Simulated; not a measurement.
Someone proposes this structure and relaxes it. [stibine]+ (intended: bonds Sb1–H2, Sb1–H3, Sb1–H4), all coordinates scaled by 0.88.

```xyz
4

Sb     0.0017    -0.0045     0.6546
H     -0.7713    -0.9159    -0.2226
H     -0.4092     1.1280    -0.2088
H      1.1788    -0.2076    -0.2233
```
Charge +1, spin multiplicity 2.

Calculation: frozen-core CCSD(T)/def2-TZVP with def2 ECPs, unrestricted.

After 6 energy evaluations the energy has fallen by 2.14 eV and the intended bonds are there. The end point (C3v): minimum.

Final geometry:
Bond lengths (Å): Sb1–H2 1.667, Sb1–H3 1.667, Sb1–H4 1.667; angles (°): H2–Sb1–H3 110.7, H2–Sb1–H4 110.7, H3–Sb1–H4 110.7.

At the end point <S²> of the reference = 0.75. Frozen orbitals beyond the core potentials: 4. Spin–orbit coupling is left out, which matters for heavy atoms. Bonds are judged by distance (1.2 times the sum of covalent radii, 1.32 for bridging hydrogen, 1.5 where pieces are held stiffly; atoms across a flat four-ring of two O, N, S or halogen bridges, and doubly bridged s-block atoms, are not joined).
